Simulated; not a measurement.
One composition, many first guesses: GeH5Si, drawn as [SiH2][GeH3]. Multiplicity 2 throughout.

Atoms are numbered as in this geometry, which each start damages in one way:

```xyz
7

Si     1.3860    -0.1425     0.3501
Ge    -0.9016     0.0783     0.0515
H      2.1642     0.9747    -0.1870
H      1.9492    -1.3751    -0.2014
H     -1.7081    -0.2934     1.2663
H     -1.3433     1.4847    -0.2367
H     -1.5463    -0.7266    -1.0430
```
Charge 0, spin multiplicity 2.

Level of theory: r2SCAN0/def2-TZVP, unrestricted.

```json
[
 {"": "A", "start": "all coordinates scaled by 0.88", "first stationary point": "minimum", "final structure": "same bonds", "point group": "Cs", "ΔE (kcal/mol)": "6.0"},
 {"": "B", "start": "positions of Si1 and Ge2 exchanged", "first stationary point": "minimum", "final structure": "[SiH3][GeH2]", "point group": "Cs", "ΔE (kcal/mol)": "0.0"},
 {"": "C", "start": "every atom displaced at random, sigma 0.20 A", "first stationary point": "minimum", "final structure": "same bonds", "point group": "Cs", "ΔE (kcal/mol)": "6.0"},
 {"": "D", "start": "all coordinates scaled by 1.25", "first stationary point": "minimum", "final structure": "same bonds", "point group": "Cs", "ΔE (kcal/mol)": "6.0"},
 {"": "E", "start": "bond Si1-Ge2 stretched by 0.5 A", "first stationary point": "minimum", "final structure": "same bonds", "point group": "Cs", "ΔE (kcal/mol)": "6.0"},
 {"": "F", "start": "every atom displaced at random, sigma 0.10 A", "first stationary point": "minimum", "final structure": "same bonds", "point group": "Cs", "ΔE (kcal/mol)": "6.0"},
 {"": "G", "start": "bond Ge2-H6 stretched by 1.4 A", "first stationary point": "minimum", "final structure": "same bonds", "point group": "Cs", "ΔE (kcal/mol)": "6.0"}
]
```

ΔE is the electronic energy of the final structure above the lowest one found. Bonds are judged by distance (1.2 times the sum of covalent radii, 1.32 for bridging hydrogen, 1.5 where pieces are held stiffly; atoms across a flat four-ring of two O, N, S or halogen bridges, and doubly bridged s-block atoms, are not joined). These are local relaxations, not a global search.
